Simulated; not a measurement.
Sg3+, 103 electrons, occupied as [Rn] 5f13 6d3 7p1 (not the ground configuration). Calculated with a radial shooting solver on a logarithmic mesh with Libxc functionals: Dirac Kohn-Sham, BLYP, spin-unpolarised, spherical densities, point nucleus; open shells fill j = l - 1/2 first.

Normalised radial functions P(r) = r R(r) (large component), r in bohr:

```
   r/bohr * 6s1/2, o 7p1/2 (the largest magnitude, 1.18, reaches the edge; | marks zero, & curves that meet)
0.0004755                             o *
0.0006548                             o *
0.0008945                             o  *
 0.001232                             o  *
 0.001696                             o  *
 0.002318                             |o  *
 0.003192                             |o  *
 0.004395                             |o  *
 0.006005                             |o *
 0.008269                             |o*
  0.01139                             * o
  0.01556                           * | o
  0.02142                        *    | o
  0.02927                       *     |o
  0.04031                          *  o
  0.05551                           o | *
  0.07583                          o  |      *
   0.1044                            o|     *
   0.1438                         *   | o
   0.1965                  *          |   o
   0.2706                           * o
   0.3726                        o    |             *
   0.5091                          o  |         *
    0.701                *            |    o
   0.9654  *                          |       o
    1.319         *                   | o
    1.816                   o *       |
    2.501             o             * |
    3.417                o            *
    4.706                       o     *
     6.48                            o*
    8.853                             &
```

6s1/2: eigenvalue -125.15 eV, 5 radial nodes at r = 0.0115, 0.0496, 0.129, 0.280, 0.589 bohr, <r> = 1.07 bohr, 90 % of the charge inside 1.51 bohr. 7p1/2: eigenvalue -24.840 eV, 5 radial nodes at r = 0.0401, 0.121, 0.277, 0.591, 1.38 bohr, <r> = 2.85 bohr, 90 % of the charge inside 4.05 bohr.

Run time: the run behind this needed 0.18 s of wall time on one thread (processor not recorded).
